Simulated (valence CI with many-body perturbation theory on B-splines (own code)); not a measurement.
Ac¹⁷⁺ in three bases

Calculated by configuration interaction combined with many-body perturbation theory (CI+MBPT): four valence electrons over a frozen Dirac-Fock core [Xe] 4f14, radial functions for each j: 7 s, 7 p, 8 d, 6 f, 4 g, 1 h, with the one-electron correlation potential Σ1, the two-electron term Σ2, the three-electron term Σ3, Breit, model QED; selected CI, second order for the rest, scaled by the run's own slope (own B-spline code, finite nucleus).

No measured spectrum was set against this ion. As an estimate, terms of the open shell hold to 2 to 4 % of their energy, and close levels can change places. Only levels of the ground parity were solved; by the run's estimate the other parity begins above the list, which can be wrong where configurations are misplaced.

The reference run has the lowest level (5d3/2^4) J=0 and an ionisation energy of 390.981 eV. Its largest variational space holds 19708 state functions.

Levels are named by their leading jj configuration (3d3/2^4 stands for four electrons in 3d with j = 3/2), which in mixed levels can hold well under half, so a name can repeat and another be missing. Letters in brackets count levels of one name in rising energy.

Changed runs:
A. basis 6 s, 6 p, 5 d, 5 f, 1 g
B. basis 5 s, 5 p, 4 d, 4 f

Excitation energies of the reference run in cm⁻¹, and shifts in cm⁻¹:

```tsv
Level	Reference	A	B
(5d3/2^3 5d5/2) J=1	47494	-209	-467
(5d3/2^3 5d5/2) J=2	67287	-158	-35
(5d3/2^3 5d5/2) J=4	68438	+2.7	+395
(5d3/2^3 5d5/2) J=3	73807	-82	+294
(5d3/2^2 5d5/2^2) J=0 [a]	110697	-173	-360
(5d3/2^2 5d5/2^2) J=2 [a]	114518	-100	+335
(5d3/2^2 5d5/2^2) J=4 [a]	115420	-184	-97
(5d3/2^2 5d5/2^2) J=3 [a]	117709	-179	+101
(5d3/2^2 5d5/2^2) J=5	125816	-69	+499
(5d3/2^2 5d5/2^2) J=1	130028	-72	+504
(5d3/2^2 5d5/2^2) J=6	131704	+4.5	+759
(5d3/2^2 5d5/2^2) J=3 [b]	137968	-8.3	+1015
Ionisation energy (eV)	390.981	-0.064	-0.141
```

Run times: 3 timed runs behind this needed 42 to 64 s of wall time each, on one thread of Arm Neoverse V2. The hosts were shared with other jobs.
